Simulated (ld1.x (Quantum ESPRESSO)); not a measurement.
## Bk: ultrasoft pseudisation with LDA (PZ), scalar-relativistic reference atom.

berkelium, ultrasoft, made with ld1.x (Quantum ESPRESSO) 7.5 (LDA (PZ), scalar-relativistic). Core [Xe] 4f14 5d10, reference 5f9 6s2 6p6 6d0 7s2 7p0. Waves: 6s (bound): rcut 2.00, rcutus 2.20 bohr; 7s (bound): rcut 2.00, rcutus 2.20 bohr; 6p (bound): rcut 2.20, rcutus 2.60 bohr; 7p (bound, empty): rcut 2.20, rcutus 2.60 bohr; 6d (bound, empty): rcut 3.70, rcutus 4.70 bohr; 6d channel at 4.45 Ry: rcut 3.70, rcutus 4.70 bohr; 5f (bound): rcut 0.90, rcutus 1.10 bohr; 5f channel at 0.9 Ry: rcut 0.90, rcutus 1.10 bohr. Local part: all-electron potential smoothed inside 2.90 bohr (lloc = -1). Core correction: Bessel-smoothed model core inside 0.65 bohr. Augmentation charge: PSQ, inside the norm-conserving radii.

All-electron outer shells of the reference configuration (LDA (PZ), scalar-relativistic, ld1.x):

| shell | level (eV) | outermost node (bohr) | outermost maximum (bohr) |
| --- | --- | --- | --- |
| 5p | -252.33 | 0.37 | 0.64 |
| 5d | -121.41 | 0.39 | 0.71 |
| 6s | -54.72 | 0.70 | 1.21 |
| 6p | -23.93 | 0.80 | 1.47 |
| 7s | -4.14 | 1.59 | 3.28 |
| 5f | -3.73 | 0.39 | 0.89 |
| 6d | -1.08 | 0.96 | 2.43 |
| 7p | -0.95 | 2.08 | 5.08 |

Question: Does the generator finish with these settings?

Answer: Yes, a potential is produced and its reference levels are reproduced.

Question: Estimate the cutoffs (Ry, on a coarse ladder) from which the occupation-weighted sum of valence levels, in a spherical-Bessel basis at the reference potential, stays within 10 and 1 mRy of its value at 400 Ry.

Answer: 160 Ry and 260 Ry.

Question: What does a ghost test show?

Answer: No extra level below or beside the all-electron valence levels (s, p, d, f tested).

Question: Is the overlap operator S = 1 + Σ q|β⟩⟨β| positive definite (Bessel basis up to 400 Ry)?

Answer: Yes: its lowest eigenvalue is 0.05 (d channel).

Question: Which valence shell sets the plane-wave cutoff?

Answer: 5f: its level needs 160 Ry to come within 1 mRy, against 18 Ry for 7s.

Question: Tests: 5f9 6s2 6p6 6d0 7s1 7p0; 5f9 6s2 6p6 6d0 7s0 7p0; 5f8 6s2 6p6 6d0 7s0 7p0; 5f9 6s2 6p6 6d0 7s0 7p1; 5f9 6s2 6p6 6d0.5 7s1.5 7p0; 5f9 6s2 6p6 6d0 7s1.5 7p0; 5f9 6s1 6p6 6d0 7s2 7p0. Which has the largest error in its energy relative to the reference configuration, and how large is it?

Answer: 5f8 6s2 6p6 6d0 7s0 7p0, with -204 meV (all-electron minus pseudo) on +44.08 eV.

The run behind this took 4.8 s (wall time) on one thread (processor not recorded).
